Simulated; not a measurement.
Results of a calculation; reference values are marked as such.
Sg0.5+, configuration [Rn] 5f14 6d(up 2, down 2) 7s(up 1, down 0.5) (fractional occupations, a model configuration).

Level of theory: scalar-relativistic Kohn-Sham, SCAN, spin-polarised, spherical densities, finite nucleus; meta-GGA in the generalised Kohn-Sham scheme; Fermi nuclear charge, rms radius 5.97 fm (estimated from 0.836 A^(1/3) + 0.57 fm) (a radial shooting solver on a logarithmic mesh with Libxc functionals).

Energy parts (hartree):
| part | energy |
|---|---|
| total | -40460.2474 |
| kinetic | 51262.1805 |
| electron-nucleus | -105769.6514 |
| Hartree | 14662.5383 |
| exchange-correlation | -615.3147 |

Orbitals (lengths in bohr, moments of r in powers of bohr; r(max) is where P^2 peaks):
[
 {"orbital": "1s up", "occ.": "1", "eigenvalue (hartree)": "-6095.496", "<r^4>": "8.801e-08", "<r>": "0.01087", "r(max)": "0.006074"},
 {"orbital": "1s down", "occ.": "1", "eigenvalue (hartree)": "-6095.496", "<r^4>": "8.801e-08", "<r>": "0.01087", "r(max)": "0.006074"},
 {"orbital": "2s up", "occ.": "1", "eigenvalue (hartree)": "-1209.923", "<r^4>": "0.00001111", "<r>": "0.04556", "r(max)": "0.03811"},
 {"orbital": "2s down", "occ.": "1", "eigenvalue (hartree)": "-1209.922", "<r^4>": "0.00001111", "<r>": "0.04556", "r(max)": "0.03811"},
 {"orbital": "2p up", "occ.": "3", "eigenvalue (hartree)": "-942.8808", "<r^4>": "0.00001217", "<r>": "0.04465", "r(max)": "0.03431"},
 {"orbital": "2p down", "occ.": "3", "eigenvalue (hartree)": "-942.8806", "<r^4>": "0.00001217", "<r>": "0.04465", "r(max)": "0.03431"},
 {"orbital": "3s up", "occ.": "1", "eigenvalue (hartree)": "-319.7201", "<r^4>": "0.0003919", "<r>": "0.1183", "r(max)": "0.1093"},
 {"orbital": "3s down", "occ.": "1", "eigenvalue (hartree)": "-319.7200", "<r^4>": "0.0003919", "<r>": "0.1183", "r(max)": "0.1093"},
 {"orbital": "3p up", "occ.": "3", "eigenvalue (hartree)": "-247.6338", "<r^4>": "0.0005379", "<r>": "0.1262", "r(max)": "0.1160"},
 {"orbital": "3p down", "occ.": "3", "eigenvalue (hartree)": "-247.6338", "<r^4>": "0.0005379", "<r>": "0.1262", "r(max)": "0.1160"},
 {"orbital": "3d up", "occ.": "5", "eigenvalue (hartree)": "-198.4345", "<r^4>": "0.0004282", "<r>": "0.1160", "r(max)": "0.09583"},
 {"orbital": "3d down", "occ.": "5", "eigenvalue (hartree)": "-198.4344", "<r^4>": "0.0004282", "<r>": "0.1160", "r(max)": "0.09583"},
 {"orbital": "4s up", "occ.": "1", "eigenvalue (hartree)": "-88.64571", "<r^4>": "0.007423", "<r>": "0.2530", "r(max)": "0.2424"},
 {"orbital": "4s down", "occ.": "1", "eigenvalue (hartree)": "-88.64561", "<r^4>": "0.007423", "<r>": "0.2530", "r(max)": "0.2424"},
 {"orbital": "4p up", "occ.": "3", "eigenvalue (hartree)": "-65.21306", "<r^4>": "0.01134", "<r>": "0.2793", "r(max)": "0.2664"},
 {"orbital": "4p down", "occ.": "3", "eigenvalue (hartree)": "-65.21294", "<r^4>": "0.01134", "<r>": "0.2793", "r(max)": "0.2664"},
 {"orbital": "4d up", "occ.": "5", "eigenvalue (hartree)": "-46.37713", "<r^4>": "0.01387", "<r>": "0.2885", "r(max)": "0.2690"},
 {"orbital": "4d down", "occ.": "5", "eigenvalue (hartree)": "-46.37692", "<r^4>": "0.01387", "<r>": "0.2885", "r(max)": "0.2690"},
 {"orbital": "4f up", "occ.": "7", "eigenvalue (hartree)": "-28.13845", "<r^4>": "0.01326", "<r>": "0.2763", "r(max)": "0.2285"},
 {"orbital": "4f down", "occ.": "7", "eigenvalue (hartree)": "-28.13819", "<r^4>": "0.01326", "<r>": "0.2763", "r(max)": "0.2285"},
 {"orbital": "5s down", "occ.": "1", "eigenvalue (hartree)": "-21.61299", "<r^4>": "0.1143", "<r>": "0.5069", "r(max)": "0.4878"},
 {"orbital": "5s up", "occ.": "1", "eigenvalue (hartree)": "-21.61228", "<r^4>": "0.1143", "<r>": "0.5069", "r(max)": "0.4878"},
 {"orbital": "5p down", "occ.": "3", "eigenvalue (hartree)": "-13.99317", "<r^4>": "0.1990", "<r>": "0.5789", "r(max)": "0.5522"},
 {"orbital": "5p up", "occ.": "3", "eigenvalue (hartree)": "-13.99250", "<r^4>": "0.1990", "<r>": "0.5789", "r(max)": "0.5522"},
 {"orbital": "5d down", "occ.": "5", "eigenvalue (hartree)": "-7.32206", "<r^4>": "0.3613", "<r>": "0.6600", "r(max)": "0.6098"},
 {"orbital": "5d up", "occ.": "5", "eigenvalue (hartree)": "-7.32195", "<r^4>": "0.3614", "<r>": "0.6600", "r(max)": "0.6098"},
 {"orbital": "6s up", "occ.": "1", "eigenvalue (hartree)": "-3.42485", "<r^4>": "2.516", "<r>": "1.089", "r(max)": "1.002"},
 {"orbital": "6s down", "occ.": "1", "eigenvalue (hartree)": "-3.42354", "<r^4>": "2.505", "<r>": "1.088", "r(max)": "1.002"},
 {"orbital": "6p up", "occ.": "3", "eigenvalue (hartree)": "-1.61700", "<r^4>": "7.096", "<r>": "1.387", "r(max)": "1.222"},
 {"orbital": "6p down", "occ.": "3", "eigenvalue (hartree)": "-1.61283", "<r^4>": "6.982", "<r>": "1.384", "r(max)": "1.222"},
 {"orbital": "5f up", "occ.": "7", "eigenvalue (hartree)": "-1.22350", "<r^4>": "1.472", "<r>": "0.8621", "r(max)": "0.7016"},
 {"orbital": "5f down", "occ.": "7", "eigenvalue (hartree)": "-1.22306", "<r^4>": "1.463", "<r>": "0.8618", "r(max)": "0.7015"},
 {"orbital": "7s up", "occ.": "1", "eigenvalue (hartree)": "-0.39352", "<r^4>": "130.3", "<r>": "2.864", "r(max)": "2.477"},
 {"orbital": "7s down", "occ.": "0.5", "eigenvalue (hartree)": "-0.37091", "<r^4>": "133.3", "<r>": "2.867", "r(max)": "2.469"},
 {"orbital": "6d up", "occ.": "2", "eigenvalue (hartree)": "-0.27598", "<r^4>": "66.92", "<r>": "2.250", "r(max)": "1.723"},
 {"orbital": "6d down", "occ.": "2", "eigenvalue (hartree)": "-0.26368", "<r^4>": "66.74", "<r>": "2.239", "r(max)": "1.719"}
]

The highest occupied level is 6d down at -7.175 eV. Summed over all electrons, <r^2> = 76.66 bohr^2, which gives a Langevin (diamagnetic) susceptibility term of -60.7 x 10^-6 cm^3/mol. The density falls to 0.001 e/bohr^3 at r = 4.56 bohr. The electron density at the nucleus is 2.34e+07 e/bohr^3 (large components only). The spin density at the nucleus is 409.8 e/bohr^3 (1s 1.3, 2s 0.5, 3s 0.8, 4s 0.4, 5s 2.2, 6s -4.6, 7s 409.4). Spin moment in Bohr magnetons: 0.5.

The calculation behind this took 0.48 s (wall time) on one thread (processor not recorded).
